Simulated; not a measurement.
Gas-phase electronic energies from the program, PBE0-D4/def2-TZVP geometries. CCSD(T)/CBS is the MP2 limit (def2-TZVPP, def2-QZVPP) plus CCSD(T) − MP2 in def2-TZVPP, frozen cores. This one scheme is used for every species. Each species was taken in one conformer, which may not be the lowest.

Reaction (ligand exchange at the Si–S bond): `C=N[SiH2]S` + NH₃ → `C=N[SiH2]N` + H₂S

| species | CCSD(T)/CBS(def2) energy (Eh) |
| --- | --- |
| `C=N[SiH2]S` | -782.63012 |
| NH₃ | -56.50880 |
| `C=N[SiH2]N` | -440.16402 |
| H₂S | -398.97279 |

**Question.** Work out ΔE.

**Answer.** ΔE = (-440.16402) + (-398.97279) − (-782.63012) − (-56.50880) = 0.00211 Eh = +5.5 kJ/mol.

Largest T1 diagnostic among the species: 0.013.

In def2-TZVPP, CCSD(T) changes the Hartree–Fock value by +8.0 kJ/mol (the triples alone add +2.2 kJ/mol) and MP2 changes it by +10.6 kJ/mol. At CCSD(T), def2-SVP lies −4.6 kJ/mol from the extrapolated value and def2-TZVPP −2.5 kJ/mol.

Wall-clock times of runs on species here: PBE0-D4/def2-TZVP vibrational analysis (4 runs), 2.9 s to 2.3 min each. They ran on 2 threads of AMD EPYC 7R13 or Intel Xeon Platinum 8488C (where recorded). Some shared hosts; development build.
